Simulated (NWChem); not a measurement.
```
          SMILES  formula  geometry optimised at
-  -------------  -------  ---------------------
A     C[SiH](C)C  C3H10Si          PBE0/def2-SVP
B     Br[SiH2]Br  SiH2Br2          PBE0/def2-SVP
C  BrC(Br)(Br)Cl   CBr3Cl          PBE0/def2-SVP
D      FS(F)(F)F      SF4          PBE0/def2-SVP
```

Q: Rank by dipole moment, lowest first, as NWChem gives it at Hartree-Fock/def2-TZVPD.

A: C (0.09 D), A (0.54 D), D (0.96 D), B (1.32 D)
